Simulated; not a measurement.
**Molecular dynamics of FGeH7Si**

Input:

```yaml
crystal:
  periodic: [false, false, false]
  atoms:
    - { symbol: Ge, position_ang: [-0.847213, 1.065841, 0.043869] }
    - { symbol: Si, position_ang: [0.728495, -1.203172, -0.292086] }
    - { symbol: H, position_ang: [-0.105086, 2.038625, -0.896032] }
    - { symbol: H, position_ang: [-1.839225, 1.747939, 1.01858] }
    - { symbol: H, position_ang: [-1.687648, 0.032842, -0.780845] }
    - { symbol: H, position_ang: [0.681261, 0.142965, 0.934406] }
    - { symbol: F, position_ang: [0.478891, 1.074227, 1.649353] }
    - { symbol: H, position_ang: [0.79241, -0.906116, -1.767629] }
    - { symbol: H, position_ang: [-0.288355, -2.285267, -0.049726] }
    - { symbol: H, position_ang: [2.08637, -1.707885, 0.140207] }
basis:
  gaussian: { orbitals: def2-SVP }
hamiltonian:
  xc: pbe
  dispersion: d4
md:
  timestep: 0.5
  n_steps: 200
  ensemble: nve
  temperature: 100.0
  initial_velocities: maxwell_boltzmann
  seed: 3517
```

Launched with:

```bash
$ dft run input.yaml --threads 2 --pin off --max-ram 3072MiB --backend cpu --events-out ev --progress --plain --runs-dir out
```

It starts at the highest image of a converged band. Of that band: Neighbouring images differ by up to 1.5 eV, so the band resolves the path poorly. A vibrational analysis at the climbing image gives one clearly imaginary mode, 939i cm⁻¹: a first-order saddle point.

Output, in part (step lines, the closing report, with atoms numbered from 0):

```
md step     0: t =     0.00 fs  T =   100.0 K  F+E_penalty+E_count = -67197.37192574 eV  E_kin = 0.103408 eV  conserved = -67197.26851775 eV  (26 SCF iters)
md step     1: t =     0.50 fs  T =    99.0 K  F+E_penalty+E_count = -67197.37090498 eV  E_kin = 0.102398 eV  conserved = -67197.26850687 eV  (31 SCF iters)
md step     2: t =     1.00 fs  T =    96.3 K  F+E_penalty+E_count = -67197.36804917 eV  E_kin = 0.099567 eV  conserved = -67197.26848181 eV  (30 SCF iters)
md step     3: t =     1.50 fs  T =    92.2 K  F+E_penalty+E_count = -67197.36374826 eV  E_kin = 0.095301 eV  conserved = -67197.26844696 eV  (31 SCF iters)
md step     4: t =     2.00 fs  T =    87.2 K  F+E_penalty+E_count = -67197.35855100 eV  E_kin = 0.090143 eV  conserved = -67197.26840806 eV  (31 SCF iters)
md step     5: t =     2.50 fs  T =    81.9 K  F+E_penalty+E_count = -67197.35307996 eV  E_kin = 0.084710 eV  conserved = -67197.26836948 eV  (31 SCF iters)
md step     6: t =     3.00 fs  T =    77.0 K  F+E_penalty+E_count = -67197.34794860 eV  E_kin = 0.079612 eV  conserved = -67197.26833658 eV  (30 SCF iters)
md step     7: t =     3.50 fs  T =    72.9 K  F+E_penalty+E_count = -67197.34368149 eV  E_kin = 0.075368 eV  conserved = -67197.26831353 eV  (31 SCF iters)
[... lines left out ...]
Total energy: -67198.58774813 eV, -2469.5025509051 hartree
Atom 0 at    -1.035466     0.885224    -0.284897 Å, force     0.220668     0.948475    -0.169687 eV/Å
Atom 1 at     0.437382    -0.977362    -0.389990 Å, force     0.243814    -0.670801     0.433267 eV/Å
Atom 2 at    -0.496542     2.306874     0.176155 Å, force    -0.024108    -0.616184    -0.115685 eV/Å
Atom 3 at    -2.385305     0.671755     0.422672 Å, force    -0.046223    -0.207462     0.179114 eV/Å
Atom 4 at    -1.340229     1.011012    -1.808057 Å, force    -0.115027     0.089567     0.018700 eV/Å
Atom 5 at     1.780777     0.654274     2.424868 Å, force     0.142669    -0.609207    -0.480208 eV/Å
Atom 6 at     1.624180     1.368029     2.984374 Å, force    -0.200366     0.554425     0.374810 eV/Å
Atom 7 at     0.979736    -1.042201    -1.794883 Å, force     0.020382     0.040100     0.083436 eV/Å
Atom 8 at    -0.426477    -2.205617    -0.151287 Å, force     0.119416     0.155918    -0.110789 eV/Å
Atom 9 at     1.617124    -1.147917     0.584104 Å, force    -0.361225     0.315169    -0.212956 eV/Å
Dipole moment:     0.020975    -0.253942    -0.220970 e Å
```

The steps, from the saved trajectory:

```csv
time (fs),T (K),potential energy less start (eV),conserved less start (meV/atom)
0.0,100,0.000,0.00
3.0,77,0.024,0.02
6.0,71,0.030,0.01
9.0,71,0.030,0.01
12.0,61,0.041,0.03
15.0,101,-0.001,0.00
18.0,128,-0.029,0.02
21.0,182,-0.084,0.02
24.0,260,-0.165,0.01
27.0,325,-0.232,0.02
30.0,436,-0.347,0.02
33.0,575,-0.491,0.00
36.0,716,-0.636,0.02
39.0,908,-0.835,0.01
42.0,1081,-1.014,-0.01
45.0,1213,-1.151,0.00
48.0,1294,-1.235,0.00
51.0,1304,-1.245,0.00
54.0,1318,-1.260,0.00
57.0,1307,-1.248,0.01
60.0,1272,-1.212,0.01
63.0,1255,-1.195,-0.01
66.0,1192,-1.129,0.02
69.0,1168,-1.104,0.01
72.0,1165,-1.102,-0.02
75.0,1127,-1.061,0.02
78.0,1131,-1.066,0.00
81.0,1111,-1.046,-0.01
84.0,1093,-1.027,0.01
87.0,1127,-1.062,0.01
90.0,1164,-1.100,0.01
93.0,1239,-1.177,-0.01
96.0,1289,-1.230,0.00
99.0,1282,-1.223,0.01
```

The run went to its last step. The conserved energy stayed within 0.028 meV per atom of its start (net change 0.011 meV per atom), so the integration is sound. The system heated up, since it started high on the potential surface and ran downhill. A run of 0.1 ps of so small a system gives no equilibrium averages. The orbitals stay closed-shell, which can raise the energy where a bond breaks towards radicals; this wasn't checked here.

The step under study would form Ge1–F7, Si2–H6 and break Ge1–Si2, H6–F7. These pairs go: Ge1–F7 2.08 → 4.24 Å, Si2–H6 1.82 → 3.52 Å, Ge1–Si2 2.78 → 2.38 Å, H6–F7 1.19 → 0.92 Å. In the last frame they stand as before the step (other bonds may differ from the relaxed reactants and products). It ends as FH + GeH6Si. Pairs count as bonded within 1.25 times the sum of covalent radii (0.12 Å more for H–H).

Last frame:

```xyz
10
Properties=species:S:1:pos:R:3
Ge -1.036 0.885 -0.285
Si 0.437 -0.977 -0.390
H -0.496 2.307 0.176
H -2.385 0.672 0.423
H -1.340 1.011 -1.808
H 1.781 0.654 2.425
F 1.624 1.368 2.984
H 0.980 -1.042 -1.795
H -0.426 -2.206 -0.151
H 1.617 -1.148 0.584
```

Time of the run: 5.2 min on 2 threads of Arm Neoverse V1, on a shared host, peak memory 0.13 GiB.
